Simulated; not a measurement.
Results of a calculation; reference values are marked as such.
Species: Mt. Configuration: [Rn] 5f14 6d7 7s2 (a chosen configuration; the ground configuration is not known).

Code: a radial shooting solver on a logarithmic mesh with Libxc functionals. Model: scalar-relativistic Kohn-Sham, BLYP, spin-polarised, spherical densities, finite nucleus; open shells are filled with parallel spins first (spin-orbit coupling, left out, can overturn this in heavy ions); Fermi nuclear charge, rms radius 6.02 fm (estimated from 0.836 A^(1/3) + 0.57 fm).

Energy parts (hartree):
total: -43590.9489
kinetic: 56381.6111
electron-nucleus: -114997.3559
Hartree: 15674.0163
exchange-correlation: -649.2205

Orbitals (lengths in bohr, moments of r in powers of bohr; r(max) is where P^2 peaks):
orbital  occ.  eigenvalue (hartree)    r(max)   <1/r>      <r>
1s down     1             -6559.116  0.005670   174.5  0.01033
1s up       1             -6559.116  0.005670   174.5  0.01033
2s up       1             -1317.310   0.03618   41.22  0.04335
2s down     1             -1317.307   0.03618   41.22  0.04335
2p up       3             -1009.028   0.03305   30.22  0.04306
2p down     3             -1009.025   0.03305   30.22  0.04306
3s up       1             -350.1348    0.1043   14.79   0.1129
3s down     1             -350.1337    0.1043   14.79   0.1129
3p up       3             -267.5292    0.1119   11.81   0.1216
3p down     3             -267.5281    0.1119   11.81   0.1216
3d up       5             -214.3394   0.09254   10.68   0.1120
3d down     5             -214.3372   0.09254   10.68   0.1120
4s up       1             -98.22064    0.2311   6.478   0.2410
4s down     1             -98.21806    0.2311   6.478   0.2410
4p up       3             -71.45769    0.2564   5.346   0.2683
4p down     3             -71.45541    0.2564   5.345   0.2683
4d up       5             -51.20398    0.2590   4.792   0.2770
4d down     5             -51.20125    0.2590   4.792   0.2770
4f up       7             -31.96348    0.2189   4.439   0.2639
4f down     7             -31.96087    0.2189   4.439   0.2639
5s up       1             -24.58057    0.4624   3.055   0.4785
5s down     1             -24.57434    0.4624   3.055   0.4785
5p up       3             -15.75061    0.5265   2.523   0.5508
5p down     3             -15.74513    0.5265   2.523   0.5508
5d up       5              -8.48567    0.5807   2.145   0.6251
5d down     5              -8.48029    0.5807   2.145   0.6249
6s up       1              -4.11894    0.9319   1.356    1.000
6s down     1              -4.09485    0.9305   1.361   0.9974
6p up       3              -1.87241     1.135   1.037    1.262
5f up       7              -1.82979    0.6542   1.677   0.7768
6p down     3              -1.82789     1.131   1.043    1.256
5f down     7              -1.81836    0.6540   1.682   0.7742
7s up       1              -0.30901     2.259  0.4753    2.671
7s down     1              -0.27197     2.295  0.4601    2.756
6d up       5              -0.23353     1.537  0.6591    1.972
6d down     2              -0.18157     1.536  0.6475    2.028

The highest occupied level is 6d down at -4.941 eV. The electron density at the nucleus is 3.076e+07 e/bohr^3 (large components only). The spin density at the nucleus is 10.00 e/bohr^3 (1s -0.28, 2s -6.20, 3s 2.34, 4s 4.00, 5s -0.08, 6s -88.55, 7s 98.78). Summed over all electrons, <r^2> = 82.31 bohr^2, which gives a Langevin (diamagnetic) susceptibility term of -65.2 x 10^-6 cm^3/mol. The density falls to 0.001 e/bohr^3 at r = 4.56 bohr.

Timing: the calculation behind this needed 0.41 s of wall time on one thread (processor not recorded).
